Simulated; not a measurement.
The numbers below are computed, except where a source is named.
Valence configurations of the uranium ion U+ (all share [Rn]). Level of theory: Dirac Kohn-Sham, PBE, spin-unpolarised, spherical densities, point nucleus; open shells fill j = l - 1/2 first (a radial shooting solver on a logarithmic mesh with Libxc functionals). Energies are relative to 5f3 7s2; eigenvalues in eV.

valence,E (eV),e(5f5/2),e(6d3/2),e(7p1/2),e(7s1/2)
5f3 7s2,0.000,-10.818,-,-,-9.892
5f4 7s1,0.606,-6.676,-,-,-8.671
5f3 6d1 7s1,0.984,-9.399,-8.105,-,-9.216
5f3 7s1.5 7p0.5,1.700,-11.285,-,-6.750,-10.164
5f4 6d1,2.222,-5.586,-6.391,-,-
5f2.5 7s2 7p0.5,2.692,-13.654,-,-7.167,-10.778
5f2 6d1 7s2,2.845,-14.073,-10.118,-,-10.424
5f2 6d2 7s1,3.308,-12.510,-9.108,-,-9.724
5f3 7s1 7p1,3.413,-11.744,-,-6.987,-10.426
6d4 7s1,14.885,-,-11.100,-,-10.561

NIST lists [Rn] 5f3 7s2 as the ground configuration; this level of theory agrees among the configurations tried. The energies are those of spherical spin-averaged densities, not of single terms.

Timing: 10 timed runs behind this took 0.17 to 0.21 s of wall time each (median 0.18 s), on one thread (processor not recorded).
